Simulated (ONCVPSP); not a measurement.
copper (Cu) ONCV: all-electron and pseudo phase curves

```json
{"Element": "copper", "Generator": "ONCVPSP 4.0.1", "Type": "optimised norm-conserving Vanderbilt (ONCV)", "Functional": "PBEsol", "Relativity": "scalar-relativistic", "Frozen core": "[Ne]", "Valence charge": "19", "Reference configuration": "3s2 3p6 3d10 4s1", "Partial waves": "3s+4s: rc 0.95 bohr, ncon 4, nbas 8, qcut 16.1 1/bohr, 3 projectors, debl 3.8 Ha; 3p: rc 1.15 bohr, ncon 4, nbas 8, qcut 13.6 1/bohr, 2 projectors, debl 0.4 Ha; 3d: rc 1.55 bohr, ncon 4, nbas 9, qcut 11.9 1/bohr, 2 projectors, debl 0.3 Ha", "Local potential": "polynomial inside 0.85 bohr (lpopt 5, dvloc0 6 Ha)", "Core correction": "none"}
```

In the p channel the program set the typed energies aside and used -2.646, 0.250 Ha.

The phase is arctan(r·R′/R) of the radial function R(r), unwrapped; energies in Ha, scanned from -6 to 5 Ha. A pole is an energy at which the radial function vanishes at the test radius. The pseudo phase is shifted by a multiple of π to meet the all-electron one at the reference energy, and phase errors are pseudo minus all-electron; the curves can meet again beyond the range given. Levels narrower than the energy grid can be missing from the lists of poles.

| channel | radius (bohr) | reference energy (Ha) | poles, all-electron | poles, pseudo | unbroken range about the reference energy with phases within 0.05 rad | phase error 1 Ha above the reference energy (rad) |
| --- | --- | --- | --- | --- | --- | --- |
| s | 0.96 | -0.17 | -1.51 | -1.51 | the whole range | +0.000 |
| p | 1.16 | -2.65 | -1.57 | -1.57 | the whole range | -0.000 |
| d | 1.57 | -0.19 | 0.23 | 0.23 | the whole range | +0.000 |

Phases in the d channel:

| E (Ha) | all-electron | pseudo |
| --- | --- | --- |
| -5.96 | 1.351 | 1.351 |
| -5.68 | 1.345 | 1.345 |
| -5.40 | 1.338 | 1.338 |
| -5.12 | 1.331 | 1.331 |
| -4.84 | 1.323 | 1.323 |
| -4.56 | 1.313 | 1.313 |
| -4.28 | 1.303 | 1.303 |
| -4.00 | 1.292 | 1.292 |
| -3.72 | 1.279 | 1.279 |
| -3.44 | 1.265 | 1.265 |
| -3.16 | 1.248 | 1.248 |
| -2.88 | 1.228 | 1.228 |
| -2.60 | 1.203 | 1.203 |
| -2.32 | 1.173 | 1.173 |
| -2.04 | 1.134 | 1.134 |
| -1.76 | 1.082 | 1.082 |
| -1.48 | 1.006 | 1.006 |
| -1.20 | 0.883 | 0.883 |
| -0.92 | 0.649 | 0.649 |
| -0.64 | 0.114 | 0.114 |
| -0.36 | -0.774 | -0.774 |
| -0.08 | -1.309 | -1.309 |
| 0.20 | -1.556 | -1.556 |
| 0.48 | -1.704 | -1.704 |
| 0.76 | -1.820 | -1.820 |
| 1.04 | -1.932 | -1.932 |
| 1.32 | -2.061 | -2.061 |
| 1.60 | -2.229 | -2.229 |
| 1.88 | -2.473 | -2.472 |
| 2.16 | -2.830 | -2.828 |
| 2.44 | -3.279 | -3.276 |
| 2.72 | -3.688 | -3.685 |
| 3.00 | -3.976 | -3.973 |
| 3.28 | -4.164 | -4.161 |
| 3.56 | -4.290 | -4.287 |
| 3.84 | -4.379 | -4.376 |
| 4.12 | -4.445 | -4.442 |
| 4.40 | -4.496 | -4.493 |
| 4.68 | -4.537 | -4.534 |
| 4.96 | -4.571 | -4.568 |

The ONCVPSP run behind this needed 4.8 s on one thread (processor not recorded).
